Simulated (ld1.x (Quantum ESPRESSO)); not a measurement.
Values are calculated unless marked as measured or tabulated.
## Pseudopotentials across the periodic table

Generated with ld1.x 7.5 (TM, RRKJ, ultrasoft, PAW), atompaw 4.2 or ONCVPSP 4.0.1. The cutoff is in Ry: for ld1.x and atompaw files where the sum of valence levels is converged to 10 mRy in a Bessel basis, for ONCV files where the hardest occupied wave has 1 mHa per electron of residual kinetic energy. The error is the largest all-electron minus pseudo excitation energy over each file’s own four to seven test configurations (ionisations up to +4, promotions, holes and added fractions of an electron), all of which were solved. The labels leave out finer settings (local radius, basis sizes, second energies), which also bear on the numbers. Spin-polarised tests are not counted. The rows are a selection from randomly drawn settings: files with unsolved tests, undetermined cutoffs or missed reference levels are left out.

A true bound ghost makes a file unfit for plane-wave use even where its test errors are small: the radial tests pick states by their node count and pass the ghost by.

```csv
element,potential,cutoff (Ry),largest error (meV),bound ghosts
Be,"PAW, LDA (PZ), scalar-relativistic, rc 0.80/4.25 (sp), local smoothed, core correction no, reference 1s2 2s1.5 2p0.5",120,-249,none
N,"TM, LDA (PZ), scalar-relativistic, rc 0.75/1.95/1.50 (spd), local d, core correction no, reference 2s2 2p2.5",100,+1411,none
Bi,"TM, PBE, fully relativistic, rc 1.60/1.75/1.45 (spd), local s, core correction yes, reference 6s1 6p4",70,-26,"p3/2, d5/2"
Cm,"TM, PBEsol, scalar-relativistic, rc 3.20/3.25/2.25 (spd), local p, core correction yes, reference 6d1 7s1.5 7p0.5",10,-112,s
```

Q: Fill in the row for Zn: ultrasoft, LDA (PZ), scalar-relativistic, rc 1.70/2.75/1.35 (spd), local smoothed, core correction yes, reference 3d10 4s2 4p0.

A: cutoff 70 Ry, largest error -1107 meV, bound ghosts: none.

Q: Fill in the row for Pr: TM, PBE, scalar-relativistic, rc 3.25/3.25/3.05 (spd), local s, core correction yes, reference 5d1 6s2 6p0.

A: cutoff 12 Ry, largest error -98 meV, bound ghosts: p.

Run times: 6 timed runs behind this took 0.94 to 3.2 s of wall time each (median 2.1 s), on one thread (processor not recorded).
